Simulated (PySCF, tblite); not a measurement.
Isomers of C8H9NSi, one GFN2-xTB conformer each. Single-point energies are computed at PBE0/pcSseg-1 (PySCF, gas phase, no added dispersion term), electronic only.

Task: Rank them by PBE0/pcSseg-1 energy, lowest first (kcal/mol).
A. `[CH:1]#[C:2]/[C:3](=[CH:4]/[C:5]#[N:6])[C:7](=[CH2:8])[CH2:9][SiH3:10]` with C2–C3–C7–C8 13°, C3–C7–C9–Si10 75°
B. `[CH2:1]=[C:2]([C:3]#[C:4][CH3:5])/[CH:6]=[CH:7]/[SiH2:8][C:9]#[N:10]` with C1–C2–C6–C7 177°, C6–C7–Si8–C9 -1°
C. `[CH:1]#[C:2][SiH2:3]/[C:4](=[CH:5]\[C:6]#[N:7])[C:8](=[CH2:9])[CH3:10]` with C2–Si3–C4–C5 -97°, Si3–C4–C8–C9 136°
D. `[N:1]#[C:2][CH2:3][C:4]1=[CH:5][C@@:6]2([SiH3:7])[CH:8]=[CH:9][C@@H:10]12` with C2–C3–C4–C5 117°
E. `[CH:1]#[C:2][c:3]1[cH:4][cH:5][c:6]([NH:7][SiH3:8])[cH:9][cH:10]1` with C5–C6–N7–Si8 179°

Result: E (0.0), B (36.5), C (46.5), A (55.6), D (56.0).

As drawn, the lowest has an aromatic ring, a C≡C bond and an N–H bond, which the highest lacks; the highest has a four-membered ring, a C≡N group and an Si–C bond, which the lowest lacks. Neighbours under 2.5 kcal/mol apart (C#C/C(=C/C#N)C(=C)C[SiH3] and N#CCC1=C[C@@]2([SiH3])C=C[C@@H]12) can change places with a better method, another conformer or zero-point energy. GFN2-xTB itself gives, in the same order: 0.0, 78.8, 80.1, 72.5, 64.2. Both levels put the same isomer lowest; measured from each level's own lowest isomer, the values differ by up to 42.3 kcal/mol (C=C(C#CC)/C=C/[SiH2]C#N: 78.8 against 36.5).

Task: Which frontier levels, dipoles and rotational constants go with these structures?

Result: 
```csv
SMILES,"HOMO (eV, PBE0/pcSseg-1)",LUMO (eV),dipole (D),"A, B, C (MHz)"
C#Cc1ccc(N[SiH3])cc1,-5.97,-0.59,2.36,"4368, 520.9, 467.9"
C=C(C#CC)/C=C/[SiH2]C#N,-6.93,-1.70,4.79,"2081, 485.4, 396.7"
C#C[SiH2]/C(=C\C#N)C(=C)C,-7.42,-2.09,4.38,"1119, 1069, 632.6"
C#C/C(=C/C#N)C(=C)C[SiH3],-7.23,-2.58,3.97,"1391, 927.5, 660.5"
N#CCC1=C[C@@]2([SiH3])C=C[C@@H]12,-7.31,-0.75,3.97,"2053, 740.6, 639.0"
```

Task: What happens when harmonic zero-point energies from GFN2-xTB frequencies are added?

Result: 
| SMILES | ZPE (kcal/mol) | electronic (kcal/mol) | with ZPE (kcal/mol) |
| --- | --- | --- | --- |
| C#Cc1ccc(N[SiH3])cc1 | 85.6 | 0.0 | 0.0 |
| C=C(C#CC)/C=C/[SiH2]C#N | 84.5 | 36.5 | 35.4 |
| C#C[SiH2]/C(=C\C#N)C(=C)C | 84.5 | 46.5 | 45.5 |
| C#C/C(=C/C#N)C(=C)C[SiH3] | 83.2 | 55.6 | 53.3 |
| N#CCC1=C[C@@]2([SiH3])C=C[C@@H]12 | 85.3 | 56.0 | 55.7 |

The zero-point energies span 2.4 kcal/mol. The order is unchanged.

Wall-clock times with 19 atoms in the input: PBE0/pcSseg-1 NMR shielding in PySCF (5 runs), 83 s to 1.8 min each. They ran on one thread of Arm Neoverse N1. The hosts were shared with other jobs, which can slow a run.
